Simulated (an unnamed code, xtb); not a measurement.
Molecule: sum formula YOH (charge 0, singlet). SMILES: [OH][Y]

Atoms: Y1, O2, H3. Bonds: Y1-O2, O2-H3.

Optimised bond lengths (Å) and angles (degrees) at several levels: GFN-FF with xtb; GFN1-xTB with xtb; GFN2-xTB with xtb; SVWN5/def2-TZVP with the unnamed code; PBE/def2-TZVP with the unnamed code; PBE0/def2-TZVP with the unnamed code; wB97X-V/def2-TZVP with the unnamed code.

| coordinate | GFN-FF | GFN1-xTB | GFN2-xTB | SVWN5/def2-TZVP | PBE/def2-TZVP | PBE0/def2-TZVP | wB97X-V/def2-TZVP |
|---|---|---|---|---|---|---|---|
| Y1-O2 | 2.036 | 2.109 | 2.265 | 1.922 | 1.945 | 1.938 | 1.953 |
| O2-H3 | 0.984 | 0.960 | 0.961 | 0.967 | 0.965 | 0.954 | 0.955 |
| Y1-O2-H3 | 180.0 | 180.0 | 180.0 | 180.0 | 180.0 | 180.0 | 180.0 |
